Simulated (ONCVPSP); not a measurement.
## How hard is this Np (Z = 93) ONCV potential?

| Item | Value |
| --- | --- |
| Element | Np (Z = 93) |
| Generator | ONCVPSP 4.0.1 |
| Type | optimised norm-conserving Vanderbilt (ONCV) |
| Functional | LDA (Perdew-Wang 92) |
| Relativity | scalar-relativistic |
| Frozen core | [Xe] 4f14 5d10 |
| Valence charge | 15 |
| Reference configuration | 5f4 6s2 6p6 6d1 7s2 |
| Partial waves | 6s+7s: rc 2.15 bohr, ncon 4, nbas 7, qcut 6.1 1/bohr, 3 projectors, debl 1.4 Ha; 6p: rc 2.40 bohr, ncon 4, nbas 9, qcut 6.3 1/bohr, 2 projectors, debl 2 Ha; 6d: rc 3.90 bohr, ncon 4, nbas 8, qcut 4.8 1/bohr, 2 projectors, debl 2.9 Ha; 5f: rc 1.65 bohr, ncon 4, nbas 9, qcut 8.8 1/bohr, 3 projectors, debl 1.6 Ha |
| Local potential | polynomial inside 1.25 bohr (lpopt 5, dvloc0 1 Ha) |
| Core correction | Teter function, fcfact 3, rcfact 1.5 |

**Question.** For each optimised wave give the share of its norm inside rc, the residual kinetic energy above qcut (Ha) and the cutoffs (Ha) for errors of 10, 1, 0.1 and 0.01 mHa per electron.

**Answer.**

```tsv
wave	norm inside rc	residual KE	10 mHa	1 mHa	0.1 mHa	0.01 mHa
6s	0.931	9.1e-07	10.0	12.8	15.0	16.6
7s	0.060	1.1e-06	8.2	11.8	14.5	16.6
s projector 3	0.140	9.6e-06	10.8	14.0	16.4	19.3
6p	0.856	8.0e-08	8.1	11.9	14.6	16.4
p projector 2	0.124	6.0e-07	8.3	12.7	15.4	17.6
6d	0.740	8.1e-10	3.6	5.1	6.5	7.8
d projector 2	0.231	1.9e-06	5.9	8.1	8.9	9.8
5f	0.725	1.6e-04	30.1	35.0	46.4	123.8
f projector 2	0.168	3.5e-04	31.0	36.6	51.2	127.4
f projector 3	0.123	9.2e-04	32.8	38.6	55.5	110.8
```

The occupied waves need 35 Ha and 46 Ha for 1 and 0.1 mHa. Note: ghosts flagged at negative energy: s at -161.2 eV; GHOST(+) flagged for p at 31.5 eV, d at 103.5 eV. A true bound ghost makes a file unfit for plane-wave use. 1 of 4 tests not solved or not reliable.

The ONCVPSP run behind this took 8.5 s of wall time on one thread (processor not recorded).
